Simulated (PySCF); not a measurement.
Compound: C2H6GeSi.
Numbering: `[CH:1]#[C:2][SiH2:3][GeH3:4]` (hydrogens: H5 on C1; H6, H7 on Si3; H8, H9, H10 on Ge4)

Computed with PBE0-D3(BJ)/def2-SVP geometry optimisation, gas phase (PySCF 2.14.0).

Some entries are withheld. Bonds in one row agree within 0.01 Å.

| coordinate | value |
| --- | --- |
| C1≡C2 | 1.217 Å |
| C2–Si3 | ? |
| Si3–Ge4 | ? |
| C1–H5 | 1.076 Å |
| Si3–H6, Si3–H7 | 1.494 Å |
| Ge4–H8, Ge4–H9, Ge4–H10 | 1.540 Å |
| C2–C1–H5 | 179.9° |
| C1–C2–Si3 | ? |
| C2–Si3–Ge4 | ? |
| C2–Si3–H6 | 109.3° |
| Ge4–Si3–H6 | 110.5° |
| H6–Si3–H7 | 108.8° |
| Si3–Ge4–H8 | ? |
| Si3–Ge4–H9 | ? |
| H8–Ge4–H9 | 108.6° |

Question: Fill in the missing values.

Answer: 
- C2–Si3 = 1.833 Å, drawn single (alkyne carbon to SiH2 silicon); 0.03 Å above the sum of covalent radii, 1.80 Å.
- Si3–Ge4 = 2.381 Å, drawn single (ends: SiH2 silicon; germanium bonded to Si and 3 H); 0.07 Å above the sum of covalent radii, 2.31 Å.
- C1–C2–Si3 = 178.4°, at the alkyne carbon; the outer atoms are 3.050 Å apart.
- C2–Si3–Ge4 = 108.5°, at the SiH2 silicon; the outer atoms are 3.435 Å apart.
- Si3–Ge4–H8 = 110.5°, at the germanium bonded to Si and 3 H; the outer atoms are 3.258 Å apart.
- Si3–Ge4–H9 = 110.2°, at the germanium bonded to Si and 3 H; the outer atoms are 3.250 Å apart.

Radii are Cordero's, carbon taken as 0.76, 0.73 or 0.69 Å for four, three, and two or fewer neighbours.

Not checked by PBE0-D3(BJ)/def2-SVP frequencies.

On an Arm Neoverse V1 with one thread, on a shared host, this took 17 s. That covers the optimisation of the geometry.
